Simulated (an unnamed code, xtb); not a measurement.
One start relaxed at several levels (xtb for GFN2-xTB, else the unnamed code in def2-TZVP; correlated levels with the program's default frozen cores; the unnamed code runs restricted): [C(O)H]+, start shape: bent 120.

```xyz
3

C     -0.1189    -0.3035    -0.2316
O      0.0215     0.9414    -0.5413
H      0.0974    -0.6380     0.7729
```
Charge +1, spin multiplicity 1.

Bonds are judged by distance (1.2 times the sum of covalent radii, 1.32 for bridging hydrogen, 1.5 where pieces are held stiffly; atoms across a flat four-ring of two O, N, S or halogen bridges, and doubly bridged s-block atoms, are not joined).

```tsv
level	first stationary point	lowering from it (kcal/mol)	final structure	point group	C–O bonds (Å)	C–H bonds (Å)	lowest mode (cm⁻¹)	rough cost (core-s, shared machine)
GFN2-xTB	minimum	0.0	same bonds, linear	C∞v	1.091	1.098	857	-
HF	minimum	0.0	same bonds, linear	C∞v	1.077	1.087	984	7
MP2	minimum	0.0	same bonds, linear	C∞v	1.118	1.094	846	20
CCSD(T)	minimum	0.0	same bonds, linear	C∞v	?	?	846	100
```

**Question.** Estimate the withheld CCSD(T) entries.

**Answer.** 
- CCSD(T), C–O bonds (Å): 1.112
- CCSD(T), C–H bonds (Å): 1.097
